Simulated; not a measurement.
Program: an electronic-structure code.

Input:

```yaml
crystal:
  periodic: [false, false, false]
  atoms:
    - { symbol: Zn, position_ang: [0.011757, -0.984543, -1.05993] }
    - { symbol: Br, position_ang: [1.725481, -1.888639, -2.252671] }
    - { symbol: O, position_ang: [-1.665897, -0.653996, -0.464531] }
    - { symbol: H, position_ang: [1.79335, 1.451845, 1.200323] }
    - { symbol: P, position_ang: [0.592489, 0.820292, 0.774936] }
    - { symbol: H, position_ang: [-2.372448, -1.166491, -0.877267] }
    - { symbol: H, position_ang: [-0.199828, 1.986517, 0.625392] }
    - { symbol: H, position_ang: [0.115197, 0.434915, 2.053648] }
basis:
  gaussian: { orbitals: def2-SVP }
hamiltonian:
  xc: b3lyp
  dispersion: d4
neb:
  order_check: false
  images: 7
  f_tol: 0.5
  max_iterations: 8
  final_atoms:
    - { symbol: Zn, position: [-0.84029493, -0.14683346, -0.05745896] }
    - { symbol: Br, position: [1.92857804, -1.20434561, -1.51726534] }
    - { symbol: O, position: [-2.08684446, -1.11703637, -0.89440506] }
    - { symbol: H, position: [2.2039854, -0.15010215, -0.57736178] }
    - { symbol: P, position: [0.60166637, 1.194766, 1.1216338] }
    - { symbol: H, position: [-1.72542522, -1.69357315, -1.58088774] }
    - { symbol: H, position: [-0.23509017, 2.35284428, 1.0969915] }
    - { symbol: H, position: [0.15352595, 0.76418045, 2.40865358] }
  initial_path: idpp
```

Run as:

```bash
$ dft run input.yaml --threads 2 --pin off --max-ram 3072MiB --backend cpu --events-out ev --progress --plain --runs-dir out
```

What happens when this is run?

The program refused the input.

```
Error: 8 input errors — fix all and re-run
  1. invalid value for `neb.final_atoms`: atom 0 takes position alone, and under basis.gaussian position_ang alone
  2. invalid value for `neb.final_atoms`: atom 1 takes position alone, and under basis.gaussian position_ang alone
  3. invalid value for `neb.final_atoms`: atom 2 takes position alone, and under basis.gaussian position_ang alone
  4. invalid value for `neb.final_atoms`: atom 3 takes position alone, and under basis.gaussian position_ang alone
  5. invalid value for `neb.final_atoms`: atom 4 takes position alone, and under basis.gaussian position_ang alone
  6. invalid value for `neb.final_atoms`: atom 5 takes position alone, and under basis.gaussian position_ang alone
  7. invalid value for `neb.final_atoms`: atom 6 takes position alone, and under basis.gaussian position_ang alone
  8. invalid value for `neb.final_atoms`: atom 7 takes position alone, and under basis.gaussian position_ang alone
```

Timing: the B3LYP-D4/def2-SVP path search behind this (8 atoms in its input) lasted 0.03 s of wall time on 2 threads of Intel Xeon 6975P-C (Granite Rapids). The host was shared with other jobs. The program was a development build.
